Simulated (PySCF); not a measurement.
PySCF job for B(H)3(HOMe) (CH7BO), SMILES B.OC (of its parts, which are bonded in the computed structure), neutral, multiplicity 1, IEF-PCM-M06-2X/def2-SVP. Coordinates come from a PBE-D3(BJ)/def2-TZVP optimisation.

```python
import numpy as np
from pyscf import gto, scf, dft
from pyscf.solvent import pcm

mol = gto.M(
    atom='''
    B    -1.27414432   -0.28669600   -0.59027929
    H    -1.69463663   -0.75663454    0.45285401
    H    -1.57073112    0.87303550   -0.77944770
    H    -1.37005093   -1.01521475   -1.55535990
    C     0.78529937    0.51638737    0.81108321
    O     0.37383563   -0.21856326   -0.37191277
    H     0.30628852    0.09316635    1.70466454
    H     0.43568658    1.54131409    0.65534968
    H     1.87974457    0.48853497    0.88505128
    H     0.68193925   -1.14053973   -0.30291246
    ''',
    basis='def2-SVP',
    charge=0,
    spin=0,
    max_memory=1600,
    verbose=3,
)
mf = dft.RKS(mol, xc='m06-2x').density_fit(auxbasis='def2-universal-jkfit')
mf.grids.level = 4
mf.conv_tol = 1e-9
mf.max_cycle = 100
mf.kernel()
res = {}
for name, eps in {'water': 78.355, '1-octanol': 9.8629, 'chloroform': 4.7113}.items():
    s = mf.PCM()
    s.with_solvent.method, s.with_solvent.eps, s.with_solvent.lebedev_order = 'IEF-PCM', eps, 29
    s.kernel(mf.make_rdm1())
    res[name] = (s.e_tot, eps, s.dip_moment(), s.mo_energy, s.converged)
    print(f'{name}: electrostatic solvation free energy {(s.e_tot - mf.e_tot) * 627.509474:.3f} kcal/mol')
```

Program output:

```
converged SCF energy = -142.17344686335

WARN: PCM is an experimental feature. It is still in testing.
Features and APIs may be changed in the future.

converged SCF energy = -142.189666865356
Dipole moment(X, Y, Z, Debye):  5.18621, -0.42153,  2.67211
water: electrostatic solvation free energy -10.178 kcal/mol

WARN: PCM is an experimental feature. It is still in testing.
Features and APIs may be changed in the future.

converged SCF energy = -142.187520037841
Dipole moment(X, Y, Z, Debye):  5.08380, -0.37960,  2.61834
1-octanol: electrostatic solvation free energy -8.831 kcal/mol

WARN: PCM is an experimental feature. It is still in testing.
Features and APIs may be changed in the future.

converged SCF energy = -142.185110250974
Dipole moment(X, Y, Z, Debye):  4.96847, -0.33975,  2.55819
chloroform: electrostatic solvation free energy -7.319 kcal/mol
```

The calculation finished and met its thresholds.

Cost: around 50 core-seconds (rough).
